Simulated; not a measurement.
Species: Sr III. Configuration: [Ar] 3d10 4s1.5 4p6 4f0.5 (fractional occupations, a model configuration). All-electron calculation, scalar-relativistic Kohn-Sham, PBE, spin-polarised, spherical densities, point nucleus; open shells are filled with parallel spins first (spin-orbit coupling, left out, can overturn this in heavy ions). Program: a radial shooting solver on a logarithmic mesh with Libxc functionals.

Radial electron density D(r) = 4 pi r^2 rho(r):

```
   r/bohr * D(r) (the largest magnitude, 56.6, reaches the edge; | marks zero)
 0.002826 |   *
  0.00386 |     *
 0.005232 |         *
  0.00709 |              *
 0.009609 |                      *
  0.01302 |                               *
  0.01765 |                                       *
  0.02411 |                                             *
  0.03268 |                                            *
  0.04429 |                                        *
  0.06002 |                                      *
  0.08135 |                                            *
   0.1102 |                                                      *
   0.1494 |                                                   *
   0.2041 |                                    *
   0.2766 |                                *
   0.3749 |                                       *
   0.5081 |                                 *
   0.6887 |                *
   0.9333 |       *
    1.275 |      *
    1.728 |   *
    2.342 |*
    3.174 *
    4.302 *
     5.83 *
    7.964 *
    10.79 *
    14.63 *
```

D(r) has 4 maxima, at r = 0.0274, 0.122, 0.397, 5.60 bohr, and minima at 0.0563, 0.253, 4.13 bohr, inside which lie 2.06, 11.06, 35.58 electrons.

Run time: the run behind this needed 0.31 s of wall time on one thread (processor not recorded).
